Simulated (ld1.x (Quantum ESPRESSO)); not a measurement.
**Transferability test, TM potential for praseodymium (Pr)**

praseodymium, norm-conserving Troullier–Martins (Kleinman–Bylander form), made with ld1.x (Quantum ESPRESSO) 7.5 (LDA (PZ), scalar-relativistic). Core [Kr] 4d10, reference 4f3 5s2 5p6 5d0 6s0 6p0 (charge +2). Waves: 5p (bound): rc 1.65 bohr; 5d (bound, empty): rc 3.25 bohr; 4f (bound): rc 1.75 bohr; 5s (bound): rc 1.80 bohr. Local part: the s channel. Core correction: a·sin(br)/r model core inside 1.40 bohr.

Energies are relative to the spin-unpolarised reference configuration 4f3 5s2 5p6 5d0 6s0 6p0; without spin polarisation the order of configurations can differ from experiment. Spin-polarised rows fill each open shell by Hund’s rule, majority spin first. Not all tests gave a result: 2 of 9 tests not solved or not reliable. Left out of the table: 4f3 5s2 5p6 5d0 6s0 6p1 (solver errors, printed error -1.9 eV); 4f3 5s2 5p6 5d0 6s1 6p1 (pseudo-atom not self-consistent, printed error -7.3 eV).

```tsv
valence configuration	charge	ΔE all-electron (eV)	error AE − PS (meV)
4f3 5s2 5p6 5d0 6s2 6p0	0	-16.742	+226
4f3 5s2 5p6 5d0 6s1 6p0	+1	-10.828	+156
4f2 5s2 5p6 5d0 6s0 6p0	+3	21.888	+161
4f3 5s2 5p6 5d1 6s0 6p0	+1	-9.864	0.0
4f2 5s2 5p6 5d1 6s1 6p0	+1	-9.165	+353
4f3 5s2 5p6 5d0 6s0 6p0 (spin-polarised)	+2	-1.281	+1853
4f3 5s2 5p6 5d0 6s2 6p0 (spin-polarised)	0	-17.975	+1995
```

These tests converged, but a pseudo level misses the all-electron one widely, so the file describes the atom poorly there or has found another state: 4f2 5s2 5p6 5d0 6s0 6p0: empty 6p by 11.3 eV.

Run time: the run behind this took 3.4 s of wall time on one thread (processor not recorded).
